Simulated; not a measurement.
Born–Oppenheimer molecular dynamics of C3H8BNSi (14 atoms, charge 0, multiplicity 1). It starts from a relaxed structure.

These are results of RKS B3LYP/STO-3G, not measurements.

| Quantity | Value |
| --- | --- |
| ensemble | NVT, Nosé–Hoover chain |
| time step | 1 fs |
| steps asked | 231 |
| set temperature | 200 K |
| thermostat | time constant 300 fs, chain length 5 |
| temperature schedule | 57 steps to 200 K, then 173 steps to 50 K |
| seed | 89924 |

Frames 10 fs apart, positions in Å.

Velocities at 90 fs (Å/ps):

```
B 1.33 -3.76 1.72
C -2.51 -2.08 0.23
Si -1.03 0.03 -0.60
N 1.20 1.77 0.11
C -0.42 3.57 -1.85
C 0.44 -3.46 1.25
H -2.11 2.68 1.48
H 1.80 20.67 10.66
H 17.15 -12.78 -8.15
H -3.28 13.04 1.61
H -1.35 1.41 -2.37
H 11.63 13.35 3.90
H 6.44 -6.41 -2.24
H -2.94 6.57 -3.81
```

```xyz
14
Properties=species:S:1:pos:R:3 time_fs=90 energy_less_start_eV=0.192 T=86
B 0.135 -2.463 0.179
C 0.850 -1.165 0.659
Si 1.048 0.066 -0.773
N -0.522 0.903 -1.237
C -1.058 1.641 -0.361
C -1.705 2.466 0.445
H -0.954 -2.406 -0.206
H 0.657 -3.486 0.087
H 0.242 -0.647 1.408
H 1.811 -1.363 1.091
H 1.526 -0.632 -2.005
H 2.044 1.130 -0.404
H -1.470 3.546 0.570
H -2.516 2.079 1.093
14
Properties=species:S:1:pos:R:3 time_fs=100 energy_less_start_eV=0.140 T=118
B 0.139 -2.479 0.188
C 0.836 -1.179 0.660
Si 1.042 0.070 -0.780
N -0.501 0.920 -1.226
C -1.054 1.666 -0.389
C -1.708 2.440 0.466
H -0.980 -2.437 -0.129
H 0.757 -3.476 0.166
H 0.224 -0.662 1.402
H 1.826 -1.298 1.058
H 1.490 -0.595 -2.003
H 1.993 1.069 -0.406
H -1.387 3.504 0.499
H -2.566 2.097 1.071
14
Properties=species:S:1:pos:R:3 time_fs=110 energy_less_start_eV=0.185 T=93
B 0.152 -2.491 0.206
C 0.822 -1.155 0.646
Si 1.036 0.066 -0.787
N -0.471 0.935 -1.224
C -1.065 1.663 -0.389
C -1.703 2.443 0.467
H -0.994 -2.567 -0.029
H 0.760 -3.518 0.082
H 0.205 -0.638 1.375
H 1.786 -1.338 1.094
H 1.463 -0.569 -1.974
H 1.974 1.007 -0.402
H -1.484 3.525 0.579
H -2.560 2.067 1.051
14
Properties=species:S:1:pos:R:3 time_fs=120 energy_less_start_eV=0.125 T=131
B 0.154 -2.507 0.223
C 0.792 -1.152 0.642
Si 1.046 0.054 -0.795
N -0.466 0.959 -1.228
C -1.058 1.662 -0.367
C -1.721 2.449 0.462
H -1.018 -2.574 0.099
H 0.882 -3.445 -0.051
H 0.172 -0.617 1.345
H 1.782 -1.251 1.073
H 1.461 -0.605 -1.969
H 2.039 1.025 -0.416
H -1.493 3.523 0.590
H -2.534 1.993 1.049
14
Properties=species:S:1:pos:R:3 time_fs=130 energy_less_start_eV=0.173 T=104
B 0.168 -2.494 0.223
C 0.759 -1.146 0.660
Si 1.056 0.042 -0.810
N -0.469 0.978 -1.230
C -1.024 1.673 -0.347
C -1.757 2.434 0.460
H -0.995 -2.704 0.254
H 0.884 -3.407 -0.177
H 0.139 -0.617 1.355
H 1.753 -1.249 1.092
H 1.459 -0.668 -2.014
H 2.129 1.042 -0.431
H -1.478 3.495 0.555
H -2.571 2.075 1.107
14
Properties=species:S:1:pos:R:3 time_fs=140 energy_less_start_eV=0.186 T=97
B 0.169 -2.498 0.216
C 0.742 -1.112 0.676
Si 1.057 0.032 -0.824
N -0.446 0.982 -1.222
C -1.017 1.666 -0.323
C -1.767 2.440 0.457
H -0.962 -2.784 0.371
H 0.916 -3.303 -0.331
H 0.116 -0.605 1.372
H 1.708 -1.298 1.154
H 1.423 -0.717 -2.052
H 2.165 0.995 -0.476
H -1.549 3.509 0.570
H -2.597 2.015 1.042
14
Properties=species:S:1:pos:R:3 time_fs=150 energy_less_start_eV=0.150 T=120
B 0.175 -2.478 0.216
C 0.722 -1.107 0.676
Si 1.055 0.021 -0.828
N -0.420 0.989 -1.189
C -1.022 1.662 -0.321
C -1.762 2.433 0.449
H -0.915 -2.831 0.417
H 0.902 -3.181 -0.445
H 0.099 -0.569 1.341
H 1.719 -1.180 1.128
H 1.343 -0.750 -2.040
H 2.128 0.928 -0.581
H -1.603 3.500 0.594
H -2.620 1.968 0.951
14
Properties=species:S:1:pos:R:3 time_fs=160 energy_less_start_eV=0.219 T=79
B 0.190 -2.458 0.204
C 0.717 -1.080 0.675
Si 1.051 0.003 -0.832
N -0.392 0.993 -1.169
C -1.015 1.678 -0.336
C -1.790 2.414 0.460
H -0.877 -2.813 0.445
H 0.868 -3.170 -0.460
H 0.086 -0.580 1.356
H 1.706 -1.212 1.134
H 1.276 -0.768 -2.008
H 2.113 0.855 -0.623
H -1.531 3.462 0.593
H -2.685 2.035 0.959
14
Properties=species:S:1:pos:R:3 time_fs=170 energy_less_start_eV=0.146 T=125
B 0.188 -2.452 0.194
C 0.733 -1.073 0.687
Si 1.050 -0.015 -0.838
N -0.383 1.018 -1.173
C -1.032 1.680 -0.332
C -1.802 2.417 0.459
H -0.886 -2.766 0.415
H 0.899 -3.160 -0.394
H 0.101 -0.567 1.363
H 1.702 -1.234 1.176
H 1.250 -0.803 -1.996
H 2.193 0.837 -0.629
H -1.533 3.444 0.682
H -2.696 2.009 0.928
14
Properties=species:S:1:pos:R:3 time_fs=180 energy_less_start_eV=0.197 T=96
B 0.184 -2.445 0.213
C 0.752 -1.104 0.711
Si 1.050 -0.025 -0.844
N -0.382 1.058 -1.194
C -1.045 1.672 -0.318
C -1.808 2.422 0.458
H -0.925 -2.719 0.238
H 0.895 -3.184 -0.302
H 0.117 -0.541 1.344
H 1.749 -1.163 1.152
H 1.226 -0.832 -2.030
H 2.268 0.870 -0.669
H -1.568 3.430 0.763
H -2.708 1.968 0.865
14
Properties=species:S:1:pos:R:3 time_fs=190 energy_less_start_eV=0.151 T=127
B 0.186 -2.458 0.219
C 0.776 -1.101 0.726
Si 1.035 -0.027 -0.851
N -0.366 1.084 -1.210
C -1.024 1.678 -0.319
C -1.834 2.399 0.470
H -0.959 -2.551 0.091
H 0.892 -3.292 -0.130
H 0.153 -0.567 1.406
H 1.755 -1.228 1.182
H 1.199 -0.833 -2.071
H 2.252 0.855 -0.668
H -1.512 3.394 0.747
H -2.784 2.042 0.848
14
Properties=species:S:1:pos:R:3 time_fs=200 energy_less_start_eV=0.087 T=166
B 0.190 -2.438 0.223
C 0.806 -1.112 0.720
Si 1.014 -0.024 -0.851
N -0.344 1.107 -1.203
C -1.025 1.680 -0.324
C -1.826 2.374 0.465
H -0.957 -2.494 -0.048
H 0.805 -3.405 0.101
H 0.151 -0.569 1.374
H 1.779 -1.217 1.177
H 1.172 -0.849 -2.049
H 2.175 0.783 -0.683
H -1.523 3.355 0.799
H -2.798 2.022 0.772
```

Of the whole run (231 fs, mean temperature of the second half 110 K): The conserved energy stayed within 0.94 meV per atom of its start (net change 0.56 meV per atom), so the integration is sound. The schedule's set-point averaged 99 K over the second half and the system 110 K. A run of 0.23 ps of so small a system gives no equilibrium averages. Limits of this set-up: minimal basis.

Time of the run: 8.4 min on 1 thread of Arm Neoverse V2, with other jobs on the host, peak memory 0.094 GiB.
